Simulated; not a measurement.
A set of 12 reactions (atomization), with CCSD(T)/CBS values in kJ/mol:

```tsv
reaction	ΔE
`C=CCCCCCC` → 8 C• + 16 H•	9751.6
`C[S][Sn][OH]` → C• + 4 H• + O• + S• + Sn•	2755.4
`CC[O][AlH2]` → Al• + 2 C• + 7 H• + O•	3955.4
`OC[SiH2][SiH3]` → C• + 8 H• + O• + 2 Si•	3894.9
`N[SiH2]C(O)F` → C• + F• + 6 H• + N• + O• + Si•	3897.8
`FBB([SiH3])Br` → 2 B• + Br• + F• + 4 H• + Si•	2998.1
`N#C[Si](F)(F)F` → C• + 3 F• + N• + Si•	2988.0
`C1O[SiH2]O[SiH2]1` → C• + 6 H• + 2 O• + 2 Si•	4174.9
`NB(S)[SiH2][SiH3]` → B• + 8 H• + N• + S• + 2 Si•	4205.5
`C12C3C1C1C2C31` → 6 C• + 6 H•	5223.9
`CC1=C(F)[SiH]1F` → 3 C• + 2 F• + 4 H• + Si•	4105.5
`C[Si]1(Cl)C[SiH2]1` → 2 C• + Cl• + 7 H• + 2 Si•	4180.7
```

Calculated with an electronic-structure code (gas phase, PBE0-D4/def2-TZVP geometries, no zero-point term in ΔE). CCSD(T)/CBS is the MP2 limit (def2-TZVPP, def2-QZVPP) plus CCSD(T) − MP2 in def2-TZVPP, frozen cores. This one scheme is used for every species, atoms too. DFT in def2-TZVPP. B3LYP here is the variant with VWN-RPA as its local correlation; programs differ in this. No spin–orbit coupling; open shells (•) take unrestricted orbitals. Spin–orbit coupling would lower the free atoms: a little for Al, B, C, Cl, F, O, S, Si; clearly for Br; strongly for Sn. def2 core potentials past Kr. Bonds to Br, Sn are less sure, by a few kJ/mol each and by 10 to 20 or more in all where they break to atoms, as the def2 sets lack core-valence functions. Scalar relativity is left out up to krypton. One conformer a species, not always the lowest. Close contacts that the SMILES don't draw, and that count in the energies: H···Si 1.62 Å in `C[Si]1(Cl)C[SiH2]1`.

(1) Give the mean, mean absolute and largest difference (level minus CCSD(T)/CBS, kJ/mol) for: PBE-D4, PBE0-D4, B3LYP-D4, B2PLYP, PBE, r2SCAN, PBE0, B3LYP, HF/def2-TZVPP, MP2/def2-TZVPP, CCSD(T)/def2-TZVPP, MP2/def2-QZVPP, SCS-MP2/def2-QZVPP, HF/CBS(def2). (An estimate is asked.)

The largest T1 diagnostic in the set is 0.018, for Al• (customary mark 0.045).

CCSD(T)/CBS is a level of theory with its own doubt, and the functionals carry their triple-zeta basis error, so these figures describe this set and don't rank the functionals.

## Answers

(1) Computed: 
| level | mean | mean absolute | largest |
| --- | --- | --- | --- |
| PBE-D4 | 78.4 | 78.4 | 237.4 |
| PBE0-D4 | 5.7 | 42.0 | 139.6 |
| B3LYP-D4 | -8.8 | 16.0 | -39.4 |
| B2PLYP | -51.4 | 51.4 | -83.9 |
| PBE | 53.3 | 60.3 | 211.8 |
| r2SCAN | 4.0 | 19.0 | 40.4 |
| PBE0 | -15.5 | 45.1 | 118.4 |
| B3LYP | -49.2 | 49.2 | -75.4 |
| HF/def2-TZVPP | -1162.3 | 1162.3 | -2340.9 |
| MP2/def2-TZVPP | -41.2 | 58.8 | -107.7 |
| CCSD(T)/def2-TZVPP | -114.3 | 114.3 | -197.2 |
| MP2/def2-QZVPP | 26.8 | 41.2 | 129.9 |
| SCS-MP2/def2-QZVPP | 12.1 | 18.4 | 68.0 |
| HF/CBS(def2) | -1154.3 | 1154.3 | -2332.8 |

Wall times of runs on species here (6 to 24 atoms): PBE-D4/def2-TZVPP single point (12 runs), 1.2 to 3.7 s each on 2 to 4 threads, plus one NVIDIA H100 GPU for one of the runs; B3LYP-D4/def2-TZVPP single point (12 runs), 1.8 to 7 s each on 2 to 4 threads, plus one NVIDIA H100 GPU for one of the runs; PBE0-D4/def2-TZVP relaxation (12 runs), 12 s to 3.2 min each on 2 to 4 threads, plus one NVIDIA H100 GPU for one of the runs; PBE0-D4/def2-TZVP vibrational analysis (6 runs), 30 s to 3.3 min each on 2 to 4 threads. They ran on various AMD EPYC, Arm Neoverse and Intel Xeon processors (where recorded). Some hosts and some GPUs were shared with other jobs. The program was a development build.
